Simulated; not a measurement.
Nudged elastic band run: CH5AlF2

The input (input.yaml):

```yaml
crystal:
  periodic: [false, false, false]
  atoms:
    - { symbol: Al, position_ang: [-0.113078, 0.057773, 0.155884] }
    - { symbol: H, position_ang: [-0.148133, 0.329093, 1.729861] }
    - { symbol: F, position_ang: [1.355862, 0.357601, -0.54731] }
    - { symbol: C, position_ang: [-1.709259, 0.028774, -0.955802] }
    - { symbol: H, position_ang: [-2.543341, -0.462653, -0.456877] }
    - { symbol: H, position_ang: [-2.036411, 1.040149, -1.194847] }
    - { symbol: H, position_ang: [-1.543499, -0.481465, -1.902894] }
    - { symbol: F, position_ang: [0.202535, -1.906251, 0.603743] }
    - { symbol: H, position_ang: [0.339923, -1.86152, 1.529542] }
basis:
  gaussian: { orbitals: "6-31G*" }
hamiltonian:
  xc: { name: BHLYP }
neb:
  order_check: false
  images: 5
  f_tol: 0.05
  max_iterations: 60
  final_atoms:
    - { symbol: Al, position_ang: [0.06961819, -0.70916367, -0.47744322] }
    - { symbol: H, position_ang: [-0.17554908, 0.19136921, 2.10548504] }
    - { symbol: F, position_ang: [1.43195923, 0.15740031, -0.76851415] }
    - { symbol: C, position_ang: [-1.67591304, -0.06174094, -0.98995928] }
    - { symbol: H, position_ang: [-2.43803824, -0.83061199, -0.89061507] }
    - { symbol: H, position_ang: [-1.97206819, 0.77863943, -0.36389262] }
    - { symbol: H, position_ang: [-1.68121701, 0.29099954, -2.01942875] }
    - { symbol: F, position_ang: [0.30268065, -2.18102058, 0.21161874] }
    - { symbol: H, position_ang: [-0.05687352, -0.53437032, 2.1540493] }
  initial_path:
    images:
      - { positions_ang: [[-0.113078, 0.057773, 0.155884], [-0.148133, 0.329093, 1.729861], [1.355862, 0.357601, -0.54731], [-1.709259, 0.028774, -0.955802], [-2.543341, -0.462653, -0.456877], [-2.036411, 1.040149, -1.194847], [-1.543499, -0.481465, -1.902894], [0.202535, -1.906251, 0.603743], [0.339923, -1.86152, 1.529542]] }
      - { positions_ang: [[-0.07489785, 0.03691943, 0.1054036], [-0.10080947, 0.21441556, 1.79137421], [1.3933405, 0.23535093, -0.64312106], [-1.70635959, 0.02277169, -0.96629834], [-2.45131732, -0.61427944, -0.55967879], [-2.12449451, 0.99092271, -1.02309588], [-1.52706842, -0.29892991, -1.96076167], [0.15861774, -1.90255566, 0.60989063], [0.23758792, -1.58311432, 1.60758731]] }
      - { positions_ang: [[-0.0367177, 0.01606586, 0.05492321], [-0.05348594, 0.09973813, 1.85288741], [1.430819, 0.11310086, -0.73893213], [-1.70346018, 0.01676938, -0.97679469], [-2.35929364, -0.76590588, -0.66248057], [-2.21257801, 0.94169643, -0.85134477], [-1.51063785, -0.11639482, -2.01862934], [0.11470049, -1.89886031, 0.61603826], [0.13525284, -1.30470864, 1.68563262]] }
      - { positions_ang: [[0.00146245, -0.00478771, 0.00444281], [-0.00616242, -0.01493931, 1.91440062], [1.4682975, -0.00914921, -0.83474319], [-1.70056077, 0.01076707, -0.98729103], [-2.26726996, -0.91753232, -0.76528236], [-2.30066152, 0.89247014, -0.67959365], [-1.49420727, 0.06614027, -2.07649701], [0.07078323, -1.89516497, 0.62218589], [0.03291775, -1.02630296, 1.76367792]] }
      - { positions_ang: [[0.02418103, -0.2395797, -0.15618586], [-0.06262464, 0.05383019, 1.97809542], [1.45618475, 0.04636729, -0.81266684], [-1.69234486, -0.01340226, -0.98818045], [-2.32419272, -0.88855888, -0.80705993], [-2.19113041, 0.85452657, -0.57435997], [-1.55654385, 0.14109336, -2.05747425], [0.14808237, -1.99045017, 0.48533017], [0.00298733, -0.86232541, 1.89380172]] }
      - { positions_ang: [[0.04689961, -0.47437168, -0.31681454], [-0.11908686, 0.1225997, 2.04179023], [1.44407199, 0.1018838, -0.7905905], [-1.68412895, -0.0375716, -0.98906986], [-2.38111548, -0.85958543, -0.8488375], [-2.0815993, 0.816583, -0.46912629], [-1.61888043, 0.21604645, -2.0384515], [0.22538151, -2.08573537, 0.34847446], [-0.02694309, -0.69834786, 2.02392551]] }
      - { positions_ang: [[0.06961819, -0.70916367, -0.47744322], [-0.17554908, 0.19136921, 2.10548504], [1.43195923, 0.15740031, -0.76851415], [-1.67591304, -0.06174094, -0.98995928], [-2.43803824, -0.83061199, -0.89061507], [-1.97206819, 0.77863943, -0.36389262], [-1.68121701, 0.29099954, -2.01942875], [0.30268065, -2.18102058, 0.21161874], [-0.05687352, -0.53437032, 2.1540493]] }
```

Launched with:

```bash
$ dft run input.yaml --threads 1 --pin off --max-ram 2048MiB --backend cpu --events-out ev --progress --plain --runs-dir out
```

Output, in part (warnings, iteration lines, the closing report on the highest movable image, with atoms numbered from 0):

```
NEB end point (image 0): max|allowed force component| = 2.620e-2 eV/Å (the criterion of neb.relax_end_points is 1.000e-2)
NEB end point (image 6): max|allowed force component| = 1.743e-2 eV/Å (the criterion of neb.relax_end_points is 1.000e-2)
NEB iter   1: max|band force component| = 4.453e0 eV/Å  barrier→ = 1.0489 eV  barrier← = 2.5032 eV  Δτ_max = 0.2000 Å  (167 SCF iters)
NEB iter   2: max|band force component| = 2.845e0 eV/Å  barrier→ = 0.2582 eV  barrier← = 1.7124 eV  Δτ_max = 0.1998 Å  (138 SCF iters)
NEB iter   3: max|band force component| = 1.528e0 eV/Å  barrier→ = 0.2419 eV  barrier← = 1.6961 eV  Δτ_max = 0.2000 Å  (136 SCF iters)
NEB iter   4: max|band force component| = 2.748e0 eV/Å  barrier→ = 0.4927 eV  barrier← = 1.9469 eV  Δτ_max = 0.0997 Å  (136 SCF iters)
NEB iter   5: max|band force component| = 1.451e0 eV/Å  barrier→ = 0.1907 eV  barrier← = 1.6449 eV  Δτ_max = 0.0768 Å  (139 SCF iters)
NEB iter   6: max|band force component| = 9.470e-1 eV/Å  barrier→ = 0.0923 eV  barrier← = 1.5466 eV  Δτ_max = 0.1011 Å  (138 SCF iters)
NEB iter   7: max|band force component| = 5.532e-1 eV/Å  barrier→ = 0.0533 eV  barrier← = 1.5075 eV  Δτ_max = 0.0566 Å  (136 SCF iters)
NEB iter   8: max|band force component| = 1.768e-1 eV/Å  barrier→ = 0.0469 eV  barrier← = 1.5012 eV  CI = image 1  Δτ_max = 0.1005 Å  (134 SCF iters)
NEB iter   9: max|band force component| = 4.895e-1 eV/Å  barrier→ = 0.0773 eV  barrier← = 1.5315 eV  CI = image 1  Δτ_max = 0.0502 Å  (137 SCF iters)
NEB iter  10: max|band force component| = 4.461e-1 eV/Å  barrier→ = 0.1034 eV  barrier← = 1.5576 eV  CI = image 1  Δτ_max = 0.0506 Å  (138 SCF iters)
NEB iter  11: max|band force component| = 4.279e-1 eV/Å  barrier→ = 0.1286 eV  barrier← = 1.5828 eV  CI = image 1  Δτ_max = 0.1008 Å  (136 SCF iters)
NEB iter  12: max|band force component| = 3.486e-1 eV/Å  barrier→ = 0.1714 eV  barrier← = 1.6256 eV  CI = image 1  Δτ_max = 0.0659 Å  (126 SCF iters)
NEB iter  13: max|band force component| = 6.025e-1 eV/Å  barrier→ = 0.1800 eV  barrier← = 1.6342 eV  CI = image 1  Δτ_max = 0.0338 Å  (126 SCF iters)
NEB iter  14: max|band force component| = 3.371e-1 eV/Å  barrier→ = 0.1692 eV  barrier← = 1.6234 eV  CI = image 1  Δτ_max = 0.0334 Å  (121 SCF iters)
NEB iter  15: max|band force component| = 8.450e-2 eV/Å  barrier→ = 0.1653 eV  barrier← = 1.6196 eV  CI = image 1  Δτ_max = 0.0152 Å  (121 SCF iters)
NEB iter  16: max|band force component| = 4.212e-2 eV/Å  barrier→ = 0.1648 eV  barrier← = 1.6191 eV  CI = image 1  Δτ_max = 0.0000 Å  (228 SCF iters)
Total energy: -13148.04273846 eV, -483.1816585750 hartree
Atom 0 at    -0.054205    -0.160994     0.034234 Å, force     0.011330    -0.039647     0.004126 eV/Å
Atom 1 at    -0.113605    -0.118182     1.732891 Å, force     0.010338     0.038531     0.026135 eV/Å
Atom 2 at     1.378867     0.419845    -0.526240 Å, force    -0.002412     0.004810     0.000291 eV/Å
Atom 3 at    -1.704988     0.007920    -0.955757 Å, force    -0.015879     0.003572    -0.016074 eV/Å
Atom 4 at    -2.536208    -0.479873    -0.449883 Å, force     0.005216     0.003254     0.000843 eV/Å
Atom 5 at    -1.976754     1.053141    -1.096203 Å, force     0.001960    -0.004869     0.000679 eV/Å
Atom 6 at    -1.617466    -0.434568    -1.947076 Å, force    -0.003087     0.003077     0.002914 eV/Å
Atom 7 at     0.283870    -1.912992     0.665115 Å, force     0.020467    -0.002347    -0.041908 eV/Å
Atom 8 at     0.145087    -1.272796     1.504219 Å, force    -0.027933    -0.006380     0.022993 eV/Å
Dipole moment:    -0.347905    -0.121490     0.173019 e Å
```

The forces met the threshold. A vibrational analysis at the climbing image gives one clearly imaginary mode, 842i cm⁻¹: a first-order saddle point. The orbitals stay closed-shell, which can raise the energy where a bond breaks towards radicals; this wasn't checked here.

Final band (atoms are numbered from 1 in the order of the input):

```csv
image,path coordinate (Å),energy (kcal/mol),Al1–H2 (Å),F8–H9 (Å),H2–H9 (Å)
0,0.00,0.0,1.60,0.94,2.25
1,0.83,3.8,1.70,1.06,1.21
2,1.36,-21.3,1.95,1.62,0.78
3,1.89,-32.4,2.31,2.16,0.74
4,2.43,-33.6,2.64,2.57,0.74
5,2.96,-33.6,2.68,2.59,0.74
6,3.49,-33.5,2.75,2.57,0.74
```

The run took 3.7 min on 1 thread of Arm Neoverse V2, on a shared host, peak memory 0.14 GiB.
